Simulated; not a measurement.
Excited configurations of the nobelium ion No+: one electron is placed in a higher orbital outside [Rn] 5f14. The ground configuration is [Rn] 5f14 7s1. Calculated with a radial shooting solver on a logarithmic mesh with Libxc functionals: scalar-relativistic Kohn-Sham, r2SCAN, spin-polarised, spherical densities, finite nucleus; open shells are filled with parallel spins first (spin-orbit coupling, left out, can overturn this in heavy ions); meta-GGA in the generalised Kohn-Sham scheme; Fermi nuclear charge, rms radius 5.9 fm (estimated from 0.836 A^(1/3) + 0.57 fm). Excitation = E - E(ground); binding = E(ion) - E, where the ion is the core of charge +2; n* = 2/sqrt(2 binding) in atomic units, and the quantum defect is n - n*.

outer orbital  excitation (eV)  binding (eV)  quantum defect  <r> (bohr)
6d                       3.924         8.853           3.521       3.175
6f                       9.373         3.404           2.002       8.967
7p                       4.656         8.121           4.411       4.797
7d                       8.287         4.490           3.518       7.880
7f                      10.516         2.261           2.094       15.44

The Delta-SCF ionisation energy is 12.777 eV (NIST Atomic Spectra Database: 12.93 eV, theoretical). Self-interaction in the functional shifts the binding energies and quantum defects, so they are the method's values and not measured ones.

Timing: 7 timed runs behind this took 0.42 to 0.92 s of wall time each (median 0.47 s), on one thread (processor not recorded).
